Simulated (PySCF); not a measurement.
AtF₂⁻: one-bond stretch

These are results of PBE0/[At def2-TZVPD with ECP60, F def2-TZVPD], scalar-relativistic core potentials, density fitting, no spin–orbit coupling, PySCF, not measurements.

Rigid scan from the singlet minimum (At–F 2.170 Å (×2); F–At–F 180.0°). Coordinate: the bond from At to the last atom (F) scaled, the rest fixed. Energies in kJ/mol from the minimum.

Task: Predict the curve at 0.92, 0.96, 1.00, 1.05, 1.12, 1.20, 1.35, 1.55, 1.80, 2.20.

Result: 
```tsv
scale of one bond	E (kJ/mol)	dipole size (D, about the centre of mass)
0.92	22.2	1.38
0.96	4.8	0.68
1.00	0.0	0.00
1.05	5.5	0.82
1.12	25.0	1.90
1.20	54.4	3.08
1.35	109.9	5.10
1.55	167.4	–
1.80	212.5	–
2.20	247.8	–
```

At long bonds a restricted determinant can lie too high, and another spin state can fall below this curve.

Spin–orbit coupling, left out here, can matter for elements this heavy.

Other isomers or separated fragments may lie lower.

The scan took about 80 core-seconds on a shared host.
